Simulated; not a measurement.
Values are calculated unless marked as measured or tabulated.
The nuclear charge of the berkelium ion Bk+ is varied continuously with 96 electrons held in [Rn] 5f9 7s1. Code: a radial shooting solver on a logarithmic mesh with Libxc functionals. Model: scalar-relativistic Kohn-Sham, PBE, spin-unpolarised, spherical densities, finite nucleus; Fermi nuclear charge, rms radius 5.82 fm (estimated from 0.836 A^(1/3) + 0.57 fm). By the Hellmann-Feynman theorem dE/dZ = E(electron-nucleus)/Z, the electronic potential at the nucleus (averaged over a nucleus of fixed radius). The scalar-relativistic energy here is not variational (the density holds large components alone), so the two differ by a part that grows with Z.

Z     E (hartree)  E(electron-nucleus)/Z (hartree)  HOMO  e(HOMO) (eV)  <r> HOMO (bohr)
96.2  -31367.7438                         -832.025    5f        -1.337            1.387
96.4  -31536.8329                         -835.067    5f        -3.217            1.336
96.6  -31706.5514                         -838.111    5f        -5.341            1.297
96.8  -31876.8999                         -841.158    5f        -7.649            1.265
97    -32047.8795                         -844.210    7s        -9.229            3.630
97.2  -32219.4913                         -847.268    7s       -10.692            3.525
97.4  -32391.7368                         -850.332    7s       -12.215            3.430
97.6  -32564.6174                         -853.403    7s       -13.795            3.342
97.8  -32738.1349                         -856.482    7s       -15.428            3.262
98    -32912.2907                         -859.567    7s       -17.113            3.187

The central difference of E at Z = 97 is -856.478 hartree, to compare with the third column; the second derivative is -15.8 hartree. No converged solution with all levels bound was reached at Z = 96.

Timing: 11 timed runs behind this (1 unconverged or failed) lasted 0.17 to 2 s of wall time each (median 0.17 s), on one thread (processor not recorded).
